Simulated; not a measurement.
One change: `OB[SiH](F)[AlH2]` becomes `F[SiH]([AlH2])S`.

PBE0-D4/def2-TZVP geometries, multiplicity 1. Each molecule was computed in one conformer, which needn't be the lowest.

| property | `OB[SiH](F)[AlH2]` |
| --- | --- |
| HOMO energy (PBE/def2-TZVPP) / eV | -5.96 |
| size of the dipole moment (ωB97M-V/def2-TZVPP) / D | 2.54 |
| LUMO energy (PBE0/def2-TZVPP) / eV | -2.11 |
| LUMO energy (PBE/def2-TZVPP) / eV | -2.87 |
| ideal-gas entropy at 298 K and 1 bar (rigid rotor, harmonic PBE0-D4/def2-TZVP) / J/(mol·K) | 384 |
| zero-point energy (PBE0-D4/def2-TZVP) / kJ/mol | 138.3 |

Q: Give the same properties after the change, and the shifts. (An estimate is asked.)

A: The calculation gave: 
```
                                                                                  property  `F[SiH]([AlH2])S`  shift
                                                         HOMO energy (PBE/def2-TZVPP) / eV              -6.09  -0.13
                                        size of the dipole moment (ωB97M-V/def2-TZVPP) / D               0.18  -2.36
                                                        LUMO energy (PBE0/def2-TZVPP) / eV              -0.94   1.17
                                                         LUMO energy (PBE/def2-TZVPP) / eV              -1.82   1.05
ideal-gas entropy at 298 K and 1 bar (rigid rotor, harmonic PBE0-D4/def2-TZVP) / J/(mol·K)                343    -41
                                            zero-point energy (PBE0-D4/def2-TZVP) / kJ/mol               92.8  -45.5
```

With PBE0 the HOMO falls by 0.08 eV and the LUMO rises by 1.17 eV, so the gap widens by about 1.25 eV. PBE moves the HOMO by -0.13 eV and ωB97M-V by -0.08 eV. The zero-point energy changes by -45.5 kJ/mol with -6 modes. Dipoles are sizes alone; their direction can turn. Modes under 60 cm⁻¹, often nearly free rotors, make the harmonic entropy too high.

Wall times of runs on species here (8 to 10 atoms): PBE0-D4/def2-TZVPP single point (2 runs), 3.5 to 3.7 s each; B97M-V/def2-TZVPP single point (2 runs), 8.6 to 10 s each; wB97M-V/def2-TZVPP single point (2 runs), 11 to 13 s each; PBE0-D4/def2-TZVP relaxation (2 runs), 37 to 60 s each; PBE0-D4/def2-TZVP vibrational analysis (2 runs), 1.8 to 2.5 min each. They ran on 2 to 4 threads of Arm Neoverse V2 or virtual AMD Turin. The hosts were shared, so the times are rough. The program was a development build.
